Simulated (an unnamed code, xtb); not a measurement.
Gas-phase reaction R1 + R2 + R3 → P1, each structure at its B3LYP-D3(BJ)/def2-SVP stationary point, reached from a drawn start (curvature not checked).
R1: BH5O6Si (SMILES OB(O)O[Si](O)(O)O), charge 0, multiplicity 1.
P1, BFH8O7Si (SMILES F.O.OB(O)O[Si](O)(O)O) (charge 0, multiplicity 1):
| atom | x (Å) | y (Å) | z (Å) |
|---|---|---|---|
| O | -1.8194 | 0.4171 | 1.4173 |
| Si | -0.4782 | 0.9376 | 0.6296 |
| O | -0.7410 | 1.7540 | -0.7532 |
| O | 0.4685 | 1.8769 | 1.6178 |
| O | 0.4340 | -0.4591 | 0.3404 |
| B | 1.8085 | -0.6775 | 0.4562 |
| O | 2.2736 | -1.8235 | -0.1064 |
| O | 2.6249 | 0.1962 | 1.0909 |
| H | -2.1620 | -0.4364 | 1.1116 |
| H | -1.2247 | 1.2288 | -1.4387 |
| H | 0.3845 | 2.8312 | 1.4981 |
| H | 3.2238 | -1.9273 | 0.0272 |
| H | 2.1328 | 0.9518 | 1.4625 |
| F | -1.5037 | -1.8997 | -0.2601 |
| H | -0.6250 | -1.5451 | -0.0458 |
| O | -1.8049 | -0.1328 | -2.3535 |
| H | -1.1125 | -0.4141 | -2.9682 |
| H | -1.8793 | -0.8778 | -1.7259 |
R2: HF (SMILES F), charge 0, multiplicity 1.
R3, H2O (SMILES O) (charge 0, multiplicity 1, Z-matrix in Å and degrees):
```
O
H 1 0.9667
H 1 0.9667 2 103.09
```

P less R. No zero-point or thermal terms. One arrangement of each flexible species, with no search for the lowest. No counterpoise correction.

Cores are frozen in the correlated methods.

Programs: the unnamed code with Gaussian orbitals; xtb for the GFN methods. Each number belongs to the level named beside it.

```csv
level,reaction energy (kJ/mol)
GFN1-xTB,-82.3
SVWN5/def2-TZVPP,-149.4
BLYP/def2-TZVPP,-67.1
wB97X-V/def2-TZVPP,-82.0
wB97M-V/def2-TZVPP,-84.0
MP2/cc-pV(T+d)Z,-88.0
SCS-MP2/cc-pV(D+d)Z,-106.8
CCSD/cc-pV(D+d)Z,-105.6
CCSD(T)/cc-pV(D+d)Z,(withheld)
```

Q: Fill in the missing entries.

A: 
- CCSD(T)/cc-pV(D+d)Z, reaction energy (kJ/mol): -113.0
